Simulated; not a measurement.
The bromine ion Br+, 34 electrons, occupied as [Ar] 3d10 4s2 4p3 4d1 (not the ground configuration).

Calculated with a radial shooting solver on a logarithmic mesh with Libxc functionals: scalar-relativistic Kohn-Sham, exchange-only PBE, spin-polarised, spherical densities, finite nucleus; open shells are filled with parallel spins first; Fermi nuclear charge, rms radius 4.1629 fm.

Energy parts (eV):
total: -70855.462
kinetic: 72429.885
electron-nucleus: -170442.044
Hartree: 29607.168
exchange: -2450.471

Orbitals (lengths in bohr, moments of r in powers of bohr; <r^-3> diverges for s and p1/2):
| orbital | occ. | eigenvalue (eV) | <r^-3> |
|---|---|---|---|
| 1s up | 1 | -13333.77 | - |
| 1s down | 1 | -13333.56 | - |
| 2s up | 1 | -1747.452 | - |
| 2s down | 1 | -1747.316 | - |
| 2p up | 3 | -1543.137 | 1357 |
| 2p down | 3 | -1542.921 | 1357 |
| 3s up | 1 | -252.0956 | - |
| 3s down | 1 | -251.7794 | - |
| 3p up | 3 | -187.5997 | 196.9 |
| 3p down | 3 | -187.2386 | 197.0 |
| 3d up | 5 | -80.9243 | 23.25 |
| 3d down | 5 | -80.4338 | 23.39 |
| 4s up | 1 | -34.0500 | - |
| 4s down | 1 | -30.0423 | - |
| 4p up | 3 | -20.7747 | 17.70 |
| 4p down | 0 | -16.6546 | 17.86 |
| 4d up | 1 | -5.4102 | 0.6761 |

The highest occupied level is 4d up at -5.410 eV. The configuration is held as typed, so some empty levels lie below it. The electron density at the nucleus is 4.5e+04 e/bohr^3 (large components only). Spin moment in Bohr magnetons: 4. The density falls to 0.001 e/bohr^3 at r = 4.25 bohr. The spin density at the nucleus is -2.159 e/bohr^3 (1s -0.414, 2s 0.093, 3s 0.079, 4s -1.916). Summed over all electrons, <r^2> = 40.88 bohr^2, which gives a Langevin (diamagnetic) susceptibility term of -32.4 x 10^-6 cm^3/mol.

Time and hardware: the calculation behind this took 0.17 s of wall time on one thread (processor not recorded).
